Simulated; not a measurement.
Problem. These are the eigenvalues of the occupied orbitals of an atom or ion with whole-number occupations (eV). All-electron calculation, Dirac Kohn-Sham, PBE, spin-unpolarised, spherical densities, finite nucleus; Fermi nuclear charge, rms radius of each element as measured or else 0.836 A^(1/3) + 0.57 fm. Program: a radial shooting solver on a logarithmic mesh with Libxc functionals.

orbital  eigenvalue
1s1/2     -106799.2
2s1/2     -19731.00
2p1/2     -19022.20
2p3/2     -15772.70
3s1/2     -4950.736
3p1/2     -4625.363
3p3/2     -3883.401
3d3/2     -3356.067
3d5/2     -3202.964
4s1/2     -1261.080
4p1/2     -1115.359
4p3/2     -925.2827
4d3/2     -689.8142
4d5/2     -654.5636
4f5/2     -346.0376
4f7/2     -337.1570
5s1/2     -302.5338
5p1/2     -247.5546
5p3/2     -204.8073
5d3/2     -124.1897
5d5/2     -117.9384
6s1/2      -78.3710
6p1/2      -62.0917
6p3/2      -54.1301
7s1/2      -30.3065

Which element is it, and in what charge state? The configuration may be excited. Open shells, if any, fill j = l - 1/2 first.

Solution. Z = 89, actinium, charge +4: Ac4+ in [Xe] 4f14 5d10 6s1 6p5 7s1. The list shows which subshells hold electrons but not how many an open one holds; the 1s level, -3924.8 hartree, gives Z - s = 88.6 by -(Z - s)^2/2, which with screening and relativity narrows Z to a few neighbours, and the depths of the outer levels then fix element, charge and occupations together.

The calculation behind this took 0.24 s (wall time) on one thread (processor not recorded).
